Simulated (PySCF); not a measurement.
A calculation to check before its numbers are used.

A core-ionisation job on CH5BCl2OSi, SMILES `CO[SiH2]B(Cl)Cl`. Theory: delta-SCF UKS B3LYP, pcX-2 on the ionised atom, pcseg-1 elsewhere, spin-free X2C in PySCF 2.14.0.

Driver input (Å, PBE0-D3(BJ)/def2-SVP geometry):

```
{"job": {"kind": "xps", "xc": "B3LYP"}, "charge": 0, "multiplicity": 1}
C      1.9920     0.3571    -0.3153
O      0.6027     0.3847    -0.4833
Si    -0.4829    -0.2995     0.5783
B     -2.3282    -0.1009    -0.2060
Cl    -3.6804    -0.8348     0.6315
Cl    -2.6263     0.7796    -1.6788
H      2.3779    -0.6740    -0.2038
H      2.4650     0.8012    -1.2044
H      2.3141     0.9385     0.5685
H     -0.4264     0.3687     1.9211
H     -0.1675    -1.7503     0.7971
```

Output:

```
ground state, core basis on atom 0 (C), 152 functions
  cycle   1  E = -1354.22732837  |g| = 6.66e-01
  cycle   2  E = -1353.99732071  |g| = 1.25e+00
  cycle   3  E = -1354.31780225  |g| = 7.79e-02
  cycle   4  E = -1354.31871490  |g| = 4.34e-02
  cycle   5  E = -1354.31920158  |g| = 1.27e-02
  cycle   6  E = -1354.31924822  |g| = 2.07e-03
  cycle   7  E = -1354.31924994  |g| = 3.56e-04
  E(ground) = -1354.31935500 Eh
hole in C 1s of atom 0
  cycle   1  E = -1343.02283952  |g| = 1.50e+00
  cycle   2  E = -1340.97499664  |g| = 2.36e+00
  cycle   3  E = -1343.35419731  |g| = 6.59e-01
  cycle   4  E = -1343.50967481  |g| = 3.89e-01
  cycle   5  E = -1343.56331758  |g| = 8.84e-02
  cycle   6  E = -1343.56613876  |g| = 2.52e-02
  cycle   7  E = -1343.56648396  |g| = 7.26e-03
  cycle   8  E = -1343.56652098  |g| = 2.17e-03
  cycle   9  E = -1343.56652446  |g| = 8.59e-04
  cycle  10  E = -1343.56652438  |g| = 6.27e-04
  cycle  11  E = -1343.56652497  |g| = 1.71e-04
  E(ion) = -1343.56671154 Eh   <S^2> = 0.7612   hole on atom = 1.000   binding energy = 292.594 eV
ground state, core basis on atom 1 (O), 152 functions
  cycle   1  E = -1354.34950249  |g| = 6.94e-02
  cycle   2  E = -1354.34922184  |g| = 5.14e-02
  cycle   3  E = -1354.34945579  |g| = 3.62e-02
  cycle   4  E = -1354.34967339  |g| = 2.02e-03
  cycle   5  E = -1354.34967530  |g| = 3.10e-04
  E(ground) = -1354.34972106 Eh
hole in O 1s of atom 1
  cycle   1  E = -1333.75861555  |g| = 2.24e+00
  cycle   2  E = -1333.35780061  |g| = 2.20e+00
  cycle   3  E = -1334.54825350  |g| = 3.27e-01
  cycle   4  E = -1334.57675788  |g| = 9.72e-02
  cycle   5  E = -1334.58135486  |g| = 3.77e-02
  cycle   6  E = -1334.58221686  |g| = 6.26e-03
  cycle   7  E = -1334.58223676  |g| = 2.45e-03
  cycle   8  E = -1334.58223928  |g| = 8.35e-04
  cycle   9  E = -1334.58223875  |g| = 2.67e-04
  E(ion) = -1334.58219589 Eh   <S^2> = 0.7569   hole on atom = 1.000   binding energy = 537.902 eV
ground state, core basis on atom 2 (Si), 163 functions
  cycle   1  E = -1354.38965547  |g| = 1.72e-01
  cycle   2  E = -1354.38910569  |g| = 8.54e-02
  cycle   3  E = -1354.38919083  |g| = 7.68e-02
  cycle   4  E = -1354.39025558  |g| = 1.04e-02
  cycle   5  E = -1354.39027194  |g| = 1.02e-03
  cycle   6  E = -1354.39027040  |g| = 2.35e-04
  E(ground) = -1354.39035935 Eh
hole in Si 1s of atom 2
  cycle   1  E = -1285.48305880  |g| = 4.39e+00
  cycle   2  E = -1285.67712813  |g| = 2.09e+00
  cycle   3  E = -1286.25697756  |g| = 7.61e-01
  cycle   4  E = -1286.49042583  |g| = 3.94e-01
  cycle   5  E = -1286.55353487  |g| = 1.24e-01
  cycle   6  E = -1286.56044789  |g| = 2.53e-02
  cycle   7  E = -1286.56067838  |g| = 1.19e-02
  cycle   8  E = -1286.56075342  |g| = 1.93e-03
  cycle   9  E = -1286.56075710  |g| = 4.25e-04
  E(ion) = -1286.56079928 Eh   <S^2> = 0.7518   hole on atom = 1.000   binding energy = 1845.736 eV
hole in Si 2p of atom 2
  cycle   1  E = -1350.11297521  |g| = 1.23e+00
  cycle   2  E = -1350.04646991  |g| = 1.06e+00
  cycle   3  E = -1350.39390436  |g| = 3.03e-01
  cycle   4  E = -1350.43476232  |g| = 1.24e-01
  cycle   5  E = -1350.44087912  |g| = 3.79e-02
  cycle   6  E = -1350.44151587  |g| = 1.19e-02
  cycle   7  E = -1350.44158283  |g| = 2.19e-03
  cycle   8  E = -1350.44158602  |g| = 5.33e-04
  cycle   9  E = -1350.44158688  |g| = 2.09e-04
  E(ion) = -1350.44161246 Eh   <S^2> = 0.7519   hole on atom = 1.002   binding energy = 107.451 eV
  2p3/2 = 107.215 eV   2p1/2 = 107.834 eV
ground state, core basis on atom 3 (B), 152 functions
  cycle   1  E = -1354.31391961  |g| = 4.28e-02
  cycle   2  E = -1354.31365207  |g| = 4.36e-02
  cycle   3  E = -1354.31414812  |g| = 1.27e-02
  cycle   4  E = -1354.31418960  |g| = 2.81e-03
  cycle   5  E = -1354.31419154  |g| = 9.70e-04
  cycle   6  E = -1354.31419136  |g| = 9.28e-05
  E(ground) = -1354.31425547 Eh
hole in B 1s of atom 3
  cycle   1  E = -1346.58819821  |g| = 1.18e+00
  cycle   2  E = -1344.05539550  |g| = 2.31e+00
  cycle   3  E = -1346.87015470  |g| = 5.70e-01
  cycle   4  E = -1346.98275842  |g| = 3.24e-01
  cycle   5  E = -1347.01735479  |g| = 1.96e-01
  ... (40 cycles left out)
  cycle  46  E = -1347.02739957  |g| = 2.96e-02
  cycle  47  E = -1347.02760320  |g| = 2.33e-02
  cycle  48  E = -1347.02574591  |g| = 5.20e-02
  cycle  49  E = -1347.02736171  |g| = 2.96e-02
  cycle  50  E = -1347.02608137  |g| = 4.73e-02
hole again with damping 0.5
  cycle   1  E = -1346.58819821  |g| = 1.18e+00
  cycle   2  E = -1344.05539550  |g| = 2.31e+00
  cycle   3  E = -1345.72734279  |g| = 1.44e+00
  cycle   4  E = -1345.46504378  |g| = 1.48e+00
  cycle   5  E = -1346.02012162  |g| = 1.37e+00
  ... (70 cycles left out)
  cycle  76  E = -1347.02644382  |g| = 1.91e-02
  cycle  77  E = -1347.02734449  |g| = 2.06e-02
  cycle  78  E = -1347.02724577  |g| = 1.59e-02
  cycle  79  E = -1346.94212414  |g| = 6.15e-01
  cycle  80  E = -1347.02570452  |g| = 2.00e-01
hole again, all orbitals by overlap
  cycle   1  E = -1346.58819821  |g| = 1.18e+00
  cycle   2  E = -1345.97600430  |g| = 1.34e+00
  cycle   3  E = -1346.95258470  |g| = 3.43e-01
  cycle   4  E = -1346.99213132  |g| = 2.58e-01
  cycle   5  E = -1347.00963947  |g| = 1.69e-01
  ... (70 cycles left out)
  cycle  76  E = -1346.75991067  |g| = 1.05e+00
  cycle  77  E = -1346.70506680  |g| = 1.14e+00
  cycle  78  E = -1346.69476722  |g| = 1.16e+00
  cycle  79  E = -1347.02916352  |g| = 8.55e-02
  cycle  80  E = -1347.02680912  |g| = 1.13e-01
  E(ion) = -1347.02678934 Eh   <S^2> = 0.7741   hole on atom = 0.998   binding energy = 198.302 eV
ground state, core basis on atom 4 (Cl), 163 functions
  cycle   1  E = -1354.50297788  |g| = 2.64e-01
  cycle   2  E = -1354.50313076  |g| = 4.01e-02
  cycle   3  E = -1354.50315024  |g| = 2.32e-02
  cycle   4  E = -1354.50322654  |g| = 6.09e-03
  cycle   5  E = -1354.50323556  |g| = 8.25e-04
  cycle   6  E = -1354.50323685  |g| = 1.22e-04
  E(ground) = -1354.50346792 Eh
hole in Cl 1s of atom 4
  cycle   1  E = -1249.37237667  |g| = 5.52e+00
  cycle   2  E = -1249.62369166  |g| = 2.25e+00
  cycle   3  E = -1250.21194844  |g| = 9.06e-01
  cycle   4  E = -1250.55037573  |g| = 3.76e-01
  cycle   5  E = -1250.60976527  |g| = 1.71e-01
  cycle   6  E = -1250.62200034  |g| = 2.13e-02
  cycle   7  E = -1250.62215736  |g| = 1.22e-02
  cycle   8  E = -1250.62223446  |g| = 3.48e-03
  cycle   9  E = -1250.62224074  |g| = 5.63e-04
  cycle  10  E = -1250.62224083  |g| = 1.39e-04
  E(ion) = -1250.62250270 Eh   <S^2> = 0.7512   hole on atom = 1.000   binding energy = 2826.745 eV
hole in Cl 2p of atom 4
  cycle   1  E = -1346.43884368  |g| = 1.66e+00
  cycle   2  E = -1346.42371882  |g| = 1.26e+00
  cycle   3  E = -1346.84626439  |g| = 2.93e-01
  cycle   4  E = -1346.88633780  |g| = 1.67e-01
  cycle   5  E = -1346.90168041  |g| = 4.23e-02
  cycle   6  E = -1346.90247289  |g| = 1.04e-02
  cycle   7  E = -1346.90251420  |g| = 3.77e-03
  cycle   8  E = -1346.90251987  |g| = 1.01e-03
  cycle   9  E = -1346.90252141  |g| = 2.28e-04
  E(ion) = -1346.90274782 Eh   <S^2> = 0.7520   hole on atom = 1.001   binding energy = 206.826 eV
  2p3/2 = 206.192 eV   2p1/2 = 207.842 eV
```

The program numbers atoms from 0. E(ground) and E(ion) are re-evaluated on a finer grid than the cycles, so they differ from the last cycles; that is no fault. The 2p3/2 and 2p1/2 values come from a spin–orbit splitting computed afterwards; their 2:1 mean is the average over the three 2p orbitals and can differ from the one hole solved.

Problem. Which binding energies of this run can't be used, and why?

Solution. 1 of 7 holes failed. The driver asks that ground and ion SCF both reach |g| < 5e-4 and that the core orbital is emptied to over 0.9. Failed: B1s on atom 3 (core orbital emptied to 0.998, ⟨S²⟩ = 0.774, so the hole stayed but an SCF missed its threshold). Passed: C1s on atom 0, O1s on atom 1, Si1s on atom 2, Si2p on atom 2, Cl1s on atom 4, Cl2p on atom 4.

Problem. What would you do next?

Solution. Discard what failed. Damping and filling all orbitals by overlap were tried in this run and didn't help; a first stage with the core hole frozen, a second-order or squared-gradient solver, or a restricted open-shell scheme is left to try.

Hardware: one thread, Intel Xeon Platinum 8488C (x86_64), no GPU (shared host). Cost: 3.1 min of wall time, 0.72 GiB resident at most.
